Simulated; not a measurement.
Species: the vanadium ion V12+. Configuration: [He] 2p6 3s1 3d2 (not the ground configuration). All-electron calculation, Dirac Kohn-Sham, PBE, spin-unpolarised, spherical densities, point nucleus; open shells fill j = l - 1/2 first. Program: a radial shooting solver on a logarithmic mesh with Libxc functionals.

Normalised radial functions P(r) = r R(r) (large component), r in bohr:

```
   r/bohr * 3d5/2 (the largest magnitude, 1.22, reaches the edge; | marks zero)
 0.003055 *
 0.003821 *
 0.004781 *
 0.005981 *
 0.007423 *
 0.009287 *
  0.01162 *
  0.01454 *
  0.01819 *
  0.02275 *
  0.02846 *
  0.03561 *
  0.04455 |*
  0.05574 |*
  0.06973 | *
  0.08654 |  *
   0.1083 |    *
   0.1355 |        *
   0.1695 |             *
    0.212 |                   *
   0.2652 |                            *
   0.3318 |                                      *
   0.4151 |                                                *
   0.5194 |                                                      *
   0.6498 |                                                      *
   0.8064 |                                               *
    1.009 |                                  *
    1.262 |                   *
    1.579 |        *
    1.976 |  *
    2.472 |*
```

3d5/2 (empty): eigenvalue -274.04 eV, 0 radial nodes, <r> = 0.698 bohr, 90 % of the charge inside 1.07 bohr.

Run time: the run behind this needed 0.05 s (wall time) on one thread (processor not recorded).
